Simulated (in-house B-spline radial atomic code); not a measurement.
Whole-atom quantities along the 96-electron series, configuration [Rn] 5f10. Breit and QED terms are first order and not part of the total energy; the density at the nucleus is averaged over the nuclear charge. Computed with a B-spline radial code for spherical atoms: Dirac-Hartree-Fock, average of the configuration, finite nuclei.

For ions that NIST doesn't list, the configuration is carried over from the isoelectronic series.

```
  ion    Z  E/Z² (Eh)  Σ<r²> (bohr²)  n(0)/Z³ (bohr⁻³)  Lamb diamagnetic shielding (ppm)  repulsion over attraction  Breit energy (eV)  vacuum polarisation (eV)  Dirac less non-relativistic energy (Eh)
 Cf2+   98    -3.4422          53.57            9.4318                           15698.4                    0.13454            1255.39                   -317.91                                 -3242.04
 Es3+   99    -3.4641         48.406            9.9444                           16000.2                    0.13341            1303.82                    -338.8                                 -3408.13
 Fm4+  100          ?              ?                 ?                                 ?                          ?                  ?                         ?                                        ?
 Md5+  101    -3.5083         41.018            11.039                           16619.5                      0.131            1405.44                   -384.83                                 -3763.07
 No6+  102    -3.5306         38.172            11.661                           16938.4                    0.12974            1458.78                   -410.34                                 -3952.86
 Lr7+  103    -3.5531         35.703            12.264                           17263.1                    0.12846             1513.8                   -437.35                                 -4150.75
 Rf8+  104          ?              ?                 ?                                 ?                          ?                  ?                         ?                                        ?
 Db9+  105    -3.5988         31.596            13.728                           17935.5                     0.1258            1629.48                   -497.81                                 -4574.94
Sg10+  106     -3.622         29.859            14.539                           18283.5                    0.12443            1690.22                   -531.33                                 -4801.61
Bh11+  107    -3.6454         28.289            15.409                           18639.8                    0.12305            1752.99                   -567.28                                 -5038.62
Hs12+  108     -3.669          26.86            16.373                           19005.6                    0.12165            1817.92                   -606.03                                 -5286.73
Mt13+  109    -3.6929         25.553            17.263                           19378.7                    0.12024            1884.89                   -646.83                                 -5544.87
Ds14+  110     -3.717         24.352            18.263                           19762.4                    0.11881            1954.19                   -690.87                                  -5815.2
Rg15+  111    -3.7415         23.244            19.426                           20158.1                    0.11736            2026.01                   -738.73                                 -6098.77
Cn16+  112    -3.7664         22.217            20.617                           20564.3                    0.11589            2100.26                   -789.85                                 -6394.87
Fl18+  114    -3.8171         20.377            23.294                           21413.7                    0.11292            2256.78                   -904.19                                 -7028.97
Mc19+  115     -3.843         19.548            24.849                           21859.5                    0.11141            2339.38                    -968.5                                 -7368.96
Lv20+  116          ?              ?                 ?                                 ?                          ?                  ?                         ?                                        ?
Ts21+  117    -3.8962         18.043            28.223                           22794.1                    0.10835            2513.72                  -1111.94                                 -8096.55
Og22+  118    -3.9236         17.359            30.143                           23286.3                    0.10679            2605.89                  -1192.57                                  -8486.7
```

Problem. Fill in the row of Fm4+.

Solution. E/Z² (Eh): -3.4861; Σ<r²> (bohr²): 44.361; n(0)/Z³ (bohr⁻³): 10.457; Lamb diamagnetic shielding (ppm): 16306.7; repulsion over attraction: 0.13223; Breit energy (eV): 1353.8; vacuum polarisation (eV): -360.98; Dirac less non-relativistic energy (Eh): -3581.53.

Problem. Fill in the row of Rf8+.

Solution. E/Z² (Eh): -3.5759; Σ<r²> (bohr²): 33.53; n(0)/Z³ (bohr⁻³): 12.971; Lamb diamagnetic shielding (ppm): 17595.6; repulsion over attraction: 0.12714; Breit energy (eV): 1570.7; vacuum polarisation (eV): -466.54; Dirac less non-relativistic energy (Eh): -4358.13.

Problem. Fill in the row of Lv20+.

Solution. E/Z² (Eh): -3.8694; Σ<r²> (bohr²): 18.771; n(0)/Z³ (bohr⁻³): 26.445; Lamb diamagnetic shielding (ppm): 22318.5; repulsion over attraction: 0.10989; Breit energy (eV): 2424.91; vacuum polarisation (eV): -1037.29; Dirac less non-relativistic energy (Eh): -7724.1.

Problem. With what power of Z does the column «Dirac less non-relativistic energy (Eh)» change over this range?

Solution. A fit of the logarithm of its size against log Z from Z = 98 to 118 has slope 5.18. An unscreened hydrogenic electron would give 4 at low Z; screening makes the apparent power larger near the neutral end, and relativity raises it again at high Z.

Time and hardware: 40 timed runs behind this needed 0.1 to 3.3 s of wall time each (median 0.59 s), on one thread (processor not recorded).
